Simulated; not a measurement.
# A relaxation, step by step

C3H11B, closed shell, PBE0-D4/def2-TZVP. Settings:

```yaml
hamiltonian: {xc: pbe0, dispersion: d4}
relax: {f_tol: 0.005, max_steps: 200}
```

Start, a step off a saddle point along its unstable mode:

```
15
angstrom
B 0.1683 0.0693 -0.1238
H 1.1204 1.0018 -0.5410
C 1.0740 -1.1289 0.4428
C -0.7204 -0.1404 -1.4441
H 0.7226 1.2675 -0.0233
C -0.6276 0.8825 1.0592
H 1.6730 -1.6702 -0.2942
H 1.7370 -0.8280 1.2605
H 0.3737 -1.8606 0.8700
H -1.5452 -0.8050 -1.1501
H -1.1863 0.7806 -1.8095
H -0.2222 -0.6235 -2.2888
H -1.1787 1.7830 0.7476
H -1.3511 0.1222 1.3452
H -0.0376 1.1496 1.9495
```

```json
{"step": "1", "energy less the last (meV)": "821.5", "largest force component (eV/Å)": "3.100"}
{"step": "2", "energy less the last (meV)": "491.0", "largest force component (eV/Å)": "0.833"}
{"step": "3", "energy less the last (meV)": "426.5", "largest force component (eV/Å)": "0.551"}
{"step": "4 (rejected trial)", "energy less the last (meV)": "527.3", "largest force component (eV/Å)": "1.315"}
{"step": "5", "energy less the last (meV)": "365.5", "largest force component (eV/Å)": "0.493"}
{"step": "6", "energy less the last (meV)": "281.5", "largest force component (eV/Å)": "0.330"}
{"step": "7", "energy less the last (meV)": "197.6", "largest force component (eV/Å)": "0.518"}
{"step": "8", "energy less the last (meV)": "109.1", "largest force component (eV/Å)": "0.518"}
{"step": "9", "energy less the last (meV)": "46.1", "largest force component (eV/Å)": "0.278"}
{"step": "10", "energy less the last (meV)": "13.9", "largest force component (eV/Å)": "0.122"}
{"step": "11", "energy less the last (meV)": "7.6", "largest force component (eV/Å)": "0.127"}
{"step": "12", "energy less the last (meV)": "2.5", "largest force component (eV/Å)": "0.065"}
{"step": "13", "energy less the last (meV)": "0.9", "largest force component (eV/Å)": "0.060"}
{"step": "14", "energy less the last (meV)": "0.1", "largest force component (eV/Å)": "0.021"}
{"step": "15", "energy less the last (meV)": "0.1", "largest force component (eV/Å)": "0.006"}
{"step": "16", "energy less the last (meV)": "0.0", "largest force component (eV/Å)": "0.003"}
{"step": "17", "energy less the last (meV)": "0.0", "largest force component (eV/Å)": "0.006"}
{"step": "18", "energy less the last (meV)": "0.0", "largest force component (eV/Å)": "0.007"}
{"step": "19", "energy less the last (meV)": "0.0", "largest force component (eV/Å)": "0.005"}
```

Step 9, positions (Å) and forces (eV/Å):

```
atom       x       y       z      Fx      Fy      Fz
  B1  -0.151  -0.154   0.063   0.195   0.068  -0.150
  H2   1.590   1.242  -0.860  -0.002   0.191   0.101
  C3   0.972  -1.179   0.468  -0.085  -0.160   0.045
  C4  -0.782  -0.212  -1.377  -0.126  -0.135   0.001
  H5   1.323   1.729  -0.353   0.127  -0.061  -0.152
  C6  -0.766   0.798   1.147  -0.278  -0.124   0.198
  H7   1.585  -1.534  -0.366  -0.080   0.003   0.032
  H8   1.632  -0.830   1.266  -0.046   0.007   0.016
  H9   0.447  -2.064   0.869   0.110   0.073  -0.046
 H10  -1.626  -0.923  -1.311   0.091   0.081  -0.064
 H11  -1.209   0.734  -1.719  -0.018  -0.009   0.045
 H12  -0.113  -0.598  -2.152  -0.039  -0.020   0.074
 H13  -1.233   1.703   0.749   0.016  -0.026  -0.013
 H14  -1.583   0.220   1.620   0.133   0.131  -0.058
 H15  -0.085   1.069   1.958   0.003  -0.018  -0.027
```

Last step (19):

B1  (-0.210, -0.223, 0.083)
H2  (1.954, 1.650, -0.991)
C3  (0.909, -1.246, 0.489)
C4  (-0.843, -0.280, -1.353)
H5  (1.655, 2.099, -0.475)
C6  (-0.812, 0.745, 1.163)
H7  (1.518, -1.600, -0.346)
H8  (1.565, -0.893, 1.290)
H9  (0.397, -2.134, 0.890)
H10  (-1.682, -0.991, -1.301)
H11  (-1.273, 0.667, -1.687)
H12  (-0.171, -0.664, -2.124)
H13  (-1.260, 1.652, 0.750)
H14  (-1.633, 0.201, 1.654)
H15  (-0.114, 1.017, 1.959)
(Å)

The run took about 77 s on 4 CPU threads of an Arm Neoverse N1 (shared host).
